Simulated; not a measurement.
Gas-phase electronic energies from the program, PBE0-D4/def2-TZVP geometries. CCSD(T)/CBS adds triple-zeta CCSD(T) − MP2 to the extrapolated MP2 energy (def2 sets, frozen cores). This one scheme is used for every species. def2 core potentials past Kr. For I outer-core shells are correlated without core-valence functions, which leaves a few kJ/mol of doubt a bond.

Reaction (ligand exchange at the Al–Cl bond): `[CH3][Al]([Cl])[I]` + H–F → `[CH3][Al]([F])[I]` + HCl

`[CH3][Al]([Cl])[I]`:

Cartesian coordinates in Å:
```
C -0.017 -0.809 0.597
Al -0.045 0.741 -0.556
Cl -1.851 1.443 -1.350
I 1.993 1.985 -1.170
H 0.995 -1.054 0.923
H -0.637 -0.633 1.480
H -0.437 -1.674 0.076
```

H–F:

```xyz
2

F    -0.390    0.123    0.211
H     0.390   -0.123   -0.211
```

`[CH3][Al]([F])[I]`:

Z-matrix (Å, degrees):
```
C
Al 1 1.930
H 1 1.091 2 111.9
H 1 1.094 2 110.3 3 120.9
H 1 1.094 2 110.3 3 -120.9
F 2 1.646 1 120.2 3 179.7
I 2 2.463 1 124.1 3 -0.3
```

HCl:

Cartesian coordinates in Å:
```
Cl -0.020 -0.623 0.143
H 0.020 0.623 -0.143
```

```tsv
species	CCSD(T)/CBS(def2) energy (Eh)
`[CH3][Al]([Cl])[I]`	-1039.23892
H–F	-100.39570
`[CH3][Al]([F])[I]`	-679.26033
HCl	-460.38127
```

(1) Work out ΔE.

Largest T1 diagnostic among the species: 0.010.

Answers

(1) ΔE = (-679.26033) + (-460.38127) − (-1039.23892) − (-100.39570) = -0.00698 Eh = -18.3 kJ/mol.

The D4 term adds +5.5 kJ/mol with B3LYP and +3.0 kJ/mol with PBE0; it sums over pairs of atoms, weighted by their polarisabilities, and B3LYP, whose exchange is more repulsive, gets the larger term. From r2SCAN to r2SCAN0 (25 % exact exchange), in def2-TZVPP and without D4, ΔE moves by +3.6 kJ/mol. Leaving LDA and LC-ωPBE aside and taking each functional with its dispersion term where it has one, the values, not all of them listed here, spread over 14.7 kJ/mol, from CAM-B3LYP-D4 to HSE06-D4.

B3LYP here is the variant with VWN-RPA as its local correlation; programs differ in this.

Wall times of runs on species here (2 to 7 atoms): PBE0-D4/def2-TZVPP single point (4 runs), 0.15 to 3.7 s each; CAM-B3LYP-D4/def2-TZVPP single point (4 runs), 0.2 to 4.8 s each; B3LYP-D4/def2-TZVPP single point (4 runs), 0.25 to 5.5 s each; PBE0-D4/def2-TZVP relaxation (4 runs), 0.65 to 23 s each; CCSD(T)/def2-TZVPP single point (4 runs), 0.25 to 97 s each; PBE0-D4/def2-TZVP vibrational analysis (4 runs), 1.2 s to 2.1 min each. They ran on 2 threads (processor not recorded). The program was a development build.
